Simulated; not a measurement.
Cr I, configuration [Ar] 3d5 4d1 (not the ground configuration).

All-electron calculation, scalar-relativistic Kohn-Sham, LDA (Slater exchange, VWN5 correlation), spin-polarised, spherical densities, point nucleus; open shells are filled with parallel spins first. Program: a radial shooting solver on a logarithmic mesh with Libxc functionals.

Energy parts (hartree):
total: -1048.45892
kinetic: 1058.54997
electron-nucleus: -2501.50486
Hartree: 441.16459
exchange-correlation: -46.66861

Orbitals (lengths in bohr, moments of r in powers of bohr; r(90%) holds 90 % of the orbital's charge):
[
 {"orbital": "1s up", "occ.": "1", "eigenvalue (hartree)": "-215.7041", "r(90%)": "0.114"},
 {"orbital": "1s down", "occ.": "1", "eigenvalue (hartree)": "-215.7043", "r(90%)": "0.114"},
 {"orbital": "2s up", "occ.": "1", "eigenvalue (hartree)": "-24.58128", "r(90%)": "0.457"},
 {"orbital": "2s down", "occ.": "1", "eigenvalue (hartree)": "-24.51677", "r(90%)": "0.456"},
 {"orbital": "2p up", "occ.": "3", "eigenvalue (hartree)": "-20.71040", "r(90%)": "0.428"},
 {"orbital": "2p down", "occ.": "3", "eigenvalue (hartree)": "-20.66046", "r(90%)": "0.427"},
 {"orbital": "3s up", "occ.": "1", "eigenvalue (hartree)": "-2.88876", "r(90%)": "1.36"},
 {"orbital": "3s down", "occ.": "1", "eigenvalue (hartree)": "-2.73049", "r(90%)": "1.36"},
 {"orbital": "3p up", "occ.": "3", "eigenvalue (hartree)": "-1.85300", "r(90%)": "1.50"},
 {"orbital": "3p down", "occ.": "3", "eigenvalue (hartree)": "-1.69759", "r(90%)": "1.51"},
 {"orbital": "3d up", "occ.": "5", "eigenvalue (hartree)": "-0.29602", "r(90%)": "2.48"},
 {"orbital": "3d down", "occ.": "0", "eigenvalue (hartree)": "-0.16033", "r(90%)": "2.96"},
 {"orbital": "4s up", "occ.": "0", "eigenvalue (hartree)": "-0.28261", "r(90%)": "4.57"},
 {"orbital": "4s down", "occ.": "0", "eigenvalue (hartree)": "-0.21871", "r(90%)": "5.04"},
 {"orbital": "4p up", "occ.": "0", "eigenvalue (hartree)": "-0.13605", "r(90%)": "6.44"},
 {"orbital": "4p down", "occ.": "0", "eigenvalue (hartree)": "-0.09663", "r(90%)": "7.52"},
 {"orbital": "4d up", "occ.": "1", "eigenvalue (hartree)": "-0.02874", "r(90%)": "14.9"},
 {"orbital": "4d down", "occ.": "0", "eigenvalue (hartree)": "-0.01800", "r(90%)": "17.3"},
 {"orbital": "4f up", "occ.": "0", "eigenvalue (hartree)": "-0.00109", "r(90%)": "24.9"},
 {"orbital": "5d up", "occ.": "0", "eigenvalue (hartree)": "-0.00035", "r(90%)": "38.8"}
]

The highest occupied level is 4d up at -0.782 eV. The configuration is held as typed, so some empty levels lie below it. Summed over all electrons, <r^2> = 135.9 bohr^2, which gives a Langevin (diamagnetic) susceptibility term of -108 x 10^-6 cm^3/mol. Spin moment in Bohr magnetons: 6. The density falls to 0.001 e/bohr^3 at r = 3.62 bohr.

Run time: the run behind this needed 0.23 s (wall time) on one thread (processor not recorded).
